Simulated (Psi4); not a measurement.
isotetrasilane (H10Si4), singlet, at a GFN2-xTB geometry. Base run: R2SCAN/6-31G** run with Psi4.

Here is a job for Psi4.
```
memory 2 GB

molecule {
0 1
Si   -0.01394313    2.09614472   -0.79913652
Si    0.04558500    0.14517732    0.46898895
Si    1.91744944   -1.16426879    0.02240857
Si   -1.94350764   -1.05927062    0.36518505
H     1.20137455    2.90488590   -0.67825699
H    -0.16176468    1.78520261   -2.22362805
H    -1.12917524    2.98053605   -0.45309522
H     0.18280575    0.58219256    1.88074744
H     3.18280585   -0.44523778    0.18824825
H     1.89596136   -1.64599453   -1.36149566
H     2.00972012   -2.35449961    0.87123596
H    -1.95871071   -2.23300110    1.24140469
H    -3.12199303   -0.26661890    0.72371910
H    -2.17919530   -1.55642221   -0.99312418
}

set {
  basis 6-31g**
}

energy('r2scan')
print_variables()
```

Each row names what was changed in the base input (with any setting that the change needs).

```json
[
 {"change": "base", "ΔE vs base (µEh)": "0.0", "SCF cycles": "8", "grid points": "300020", "basis functions": "126", "outcome": "converged"},
 {"change": "scf_type = cd", "ΔE vs base (µEh)": "-", "SCF cycles": "-", "grid points": "-", "basis functions": "126", "outcome": "too little memory"},
 {"change": "df_basis_scf = def2-universal-jkfit", "ΔE vs base (µEh)": "71.4", "SCF cycles": "8", "grid points": "300020", "basis functions": "126", "outcome": "converged"},
 {"change": "dft_pruning_scheme = robust", "ΔE vs base (µEh)": "-0.1", "SCF cycles": "8", "grid points": "205708", "basis functions": "126", "outcome": "converged"},
 {"change": "guess = modhuckel", "ΔE vs base (µEh)": "0.0", "SCF cycles": "9", "grid points": "300020", "basis functions": "126", "outcome": "converged"},
 {"change": "scf_type = out_of_core", "ΔE vs base (µEh)": "160", "SCF cycles": "8", "grid points": "300020", "basis functions": "126", "outcome": "converged"},
 {"change": "dft_radial_scheme = becke", "ΔE vs base (µEh)": "84.8", "SCF cycles": "8", "grid points": "267920", "basis functions": "126", "outcome": "converged"},
 {"change": "scf_type = dfdirj+link", "ΔE vs base (µEh)": "5.8", "SCF cycles": "8", "grid points": "300020", "basis functions": "126", "outcome": "converged"},
 {"change": "cholesky_tolerance = 1e-6 (with scf_type cd)", "ΔE vs base (µEh)": "-", "SCF cycles": "-", "grid points": "-", "basis functions": "126", "outcome": "too little memory"},
 {"change": "dft_nuclear_scheme = stratmann", "ΔE vs base (µEh)": "-3.4", "SCF cycles": "8", "grid points": "278225", "basis functions": "126", "outcome": "converged"},
 {"change": "scf_type = direct", "ΔE vs base (µEh)": "160", "SCF cycles": "10", "grid points": "300020", "basis functions": "126", "outcome": "converged"},
 {"change": "dft_spherical_points = 110", "ΔE vs base (µEh)": "-271", "SCF cycles": "8", "grid points": "109833", "basis functions": "126", "outcome": "converged"},
 {"change": "guess = core", "ΔE vs base (µEh)": "0.0", "SCF cycles": "14", "grid points": "300020", "basis functions": "126", "outcome": "converged"}
]
```

- scf_type = cd: ended with `Fatal Error: Disk algorithm for CD JK not implemented.` This error, here and in the next case, comes from the memory given to the run: Psi4 keeps Cholesky vectors in memory alone. scf_type cd is a valid setting that works when they fit.
- cholesky_tolerance = 1e-6 (with scf_type cd): ended with `Fatal Error: Disk algorithm for CD JK not implemented.`
